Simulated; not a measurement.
Values are calculated unless marked as measured or tabulated.
Yb, 70 electrons, occupied as [Kr] 4d10 4f14 5s2 5p4 6s2 7s2 (not the ground configuration). Level of theory: Dirac Kohn-Sham, PBE, spin-unpolarised, spherical densities, finite nucleus; open shells fill j = l - 1/2 first; Fermi nuclear charge, rms radius 5.3108 fm (a radial shooting solver on a logarithmic mesh with Libxc functionals).

Spin-orbit splittings of the eigenvalues, e(l+1/2) - e(l-1/2), with zeta = 2 splitting/(2l+1) and mean radii in bohr:

| shell | occ. | splitting (eV) | zeta (eV) | <r> j=l-1/2 | <r> j=l+1/2 |
|---|---|---|---|---|---|
| 2p | 6 | 1047 | 698.1 | 0.06872 | 0.07622 |
| 3p | 6 | 222.3 | 148.2 | 0.2060 | 0.2201 |
| 3d | 10 | 48.57 | 19.43 | 0.1935 | 0.1978 |
| 4p | 6 | 50.20 | 33.47 | 0.4960 | 0.5285 |
| 4d | 10 | 9.126 | 3.650 | 0.5542 | 0.5657 |
| 4f | 14 | 1.343 | 0.3838 | 0.7450 | 0.7602 |
| 5p | 4 | 6.639 | 4.426 | 1.323 | 1.423 |
| 6p | 0 | 0.8108 | 0.5406 | 3.709 | 3.992 |

The calculation behind this took 0.17 s (wall time) on one thread (processor not recorded).
